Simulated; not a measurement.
Isolated molecules relaxed with PBE0-D4/def2-TZVP; ΔE leaves out vibrations. CCSD(T)/CBS is the MP2 limit (def2-TZVPP, def2-QZVPP) plus CCSD(T) − MP2 in def2-TZVPP, frozen cores. Functionals use def2-TZVPP. Scalar relativity is left out up to krypton. Each species was taken in one conformer, which may not be the lowest.

`C[Si](F)(P)Cl` + `[NH2][ZnH]` → `P[NH][ZnH]` + `C[SiH](F)Cl`  (cleavage of the P–Si bond)

`C[Si](F)(P)Cl`:

Cartesian coordinates in Å:
```
C 0.385 -0.268 1.463
Si -0.084 0.540 -0.130
F -1.600 1.033 -0.019
P 0.225 -0.777 -1.913
Cl 1.053 2.224 -0.419
H 0.242 0.426 2.294
H -0.234 -1.152 1.640
H 1.432 -0.575 1.443
H -0.922 -1.559 -1.601
H -0.496 0.107 -2.758
```

`[NH2][ZnH]`:

```xyz
5

N    -0.591    0.577   -0.124
Zn    0.653   -0.745   -0.061
H    -0.299    1.543   -0.137
H    -1.434    0.502    0.425
H     1.671   -1.877   -0.103
```

`P[NH][ZnH]`:

Cartesian coordinates in Å:
```
P -1.330 0.221 0.792
N 0.072 0.782 0.017
Zn 1.372 -0.198 -0.812
H -0.822 -0.842 1.599
H -1.856 -0.700 -0.164
H 0.130 1.786 0.060
H 2.433 -1.048 -1.492
```

`C[SiH](F)Cl`:

Cartesian coordinates in Å:
```
C -0.408 0.882 -0.280
Si 0.252 -0.731 0.319
F -0.643 -1.918 -0.258
Cl 2.161 -1.011 -0.361
H -1.436 1.022 0.064
H 0.200 1.707 0.098
H -0.398 0.919 -1.372
H 0.273 -0.869 1.789
```

```
        species  CAM-B3LYP energy (Eh)
`C[Si](F)(P)Cl`            -1232.22470
   `[NH2][ZnH]`            -1836.05998
   `P[NH][ZnH]`            -2178.02966
  `C[SiH](F)Cl`             -890.24477
```

(1) Work out ΔE.

Largest T1 diagnostic among the species: 0.016.

Answers

(1) ΔE = (-2178.02966) + (-890.24477) − (-1232.22470) − (-1836.05998) = 0.01025 Eh = +26.9 kJ/mol. CCSD(T)/CBS gives +35.9 kJ/mol.

From PBE to PBE0 (25 % exact exchange), in def2-TZVPP and without D4, ΔE moves by −5.0 kJ/mol. Leaving LDA and LC-ωPBE aside and taking each functional with its dispersion term where it has one, the values, not all of them listed here, spread over 20.7 kJ/mol, from BHLYP-D4 to PBE-D4. In def2-TZVPP, CCSD(T) changes the Hartree–Fock value by +24.9 kJ/mol (the triples alone add +3.7 kJ/mol) and MP2 by +25.8 kJ/mol.

Wall-clock times of runs on species here (5 to 10 atoms): PBE-D4/def2-TZVPP single point (4 runs), 1.3 to 3.2 s each; PBE0-D4/def2-TZVPP single point (4 runs), 1.3 to 4.6 s each; BHLYP-D4/def2-TZVPP single point (4 runs), 1.4 to 4.4 s each; PBE0-D4/def2-TZVP relaxation (4 runs), 9 to 39 s each; PBE0-D4/def2-TZVP vibrational analysis (4 runs), 24 s to 2.9 min each; CCSD(T)/def2-TZVPP single point (2 runs), 38 s to 3.4 min each. They ran on 2 to 4 threads of Arm Neoverse V1 (where recorded). Some hosts were shared, so the times are rough. The program was a development build.
